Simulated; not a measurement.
C4H10O, charge +1, doublet, geometry from GFN2-xTB (a state made from the parent by changing its charge; the spin is typed, not shown lowest). Base run: HF/STO-3G.

The input:
Input:
```yaml
crystal:
  periodic: [false, false, false]
  atoms:
    - {symbol: C, position_ang: [-0.13363712, -1.41754127, -0.60526371]}
    - {symbol: C, position_ang: [-0.06511180, -0.06443955, 0.04586154]}
    - {symbol: C, position_ang: [-0.37259502, 1.10974039, -0.96077782]}
    - {symbol: C, position_ang: [1.40168588, 0.33293502, 0.46677163]}
    - {symbol: O, position_ang: [-0.86078172, 0.11297310, 1.13132801]}
    - {symbol: H, position_ang: [0.52990098, -1.47886882, -1.46333734]}
    - {symbol: H, position_ang: [0.14109790, -2.20764778, 0.09730148]}
    - {symbol: H, position_ang: [-1.14863080, -1.64298624, -0.94038737]}
    - {symbol: H, position_ang: [-0.32347489, 2.07647378, -0.46697599]}
    - {symbol: H, position_ang: [0.31594196, 1.08007608, -1.79774213]}
    - {symbol: H, position_ang: [-1.39924527, 0.94557658, -1.29209326]}
    - {symbol: H, position_ang: [2.05964109, 0.31665984, -0.39479814]}
    - {symbol: H, position_ang: [1.70328719, -0.41275618, 1.20413973]}
    - {symbol: H, position_ang: [1.42560446, 1.31070200, 0.94029682]}
    - {symbol: H, position_ang: [-1.39992054, -0.65518153, 1.38342231]}
basis:
  gaussian:
    orbitals: STO-3G
hamiltonian:
  xc: hf
total_charge: 1
magnetization: {spin_polarized: true, initial_magnetization: 1}
```

Each row names what was changed in the base input (with any setting that the change needs).

```
change                                        ΔE vs base (mEh)
--------------------------------------------  ----------------
base                                                     0.000
occupation = up:A':14 A'':7 down:A':14 A'':6             0.000
occupation = up:A':13 A'':8 down:A':14 A'':6             574.7
symmetry_tolerance_ang = 0.01                            0.000
occupation = up:A':15 A'':6 down:A':14 A'':6             468.1
```
